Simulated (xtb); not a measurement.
xtb input:

```bash
xtb mol.xyz --gfn 2 --sp --chrg 0 --uhf 0
```
mol.xyz:
```
2

Ga    -0.00000000    -0.00000000    -0.05278277
H      0.00000000     0.00000000     1.63626580
```

Task: What final total energy does it print?

Result: -1.67962 Eh (GFN2-xTB).
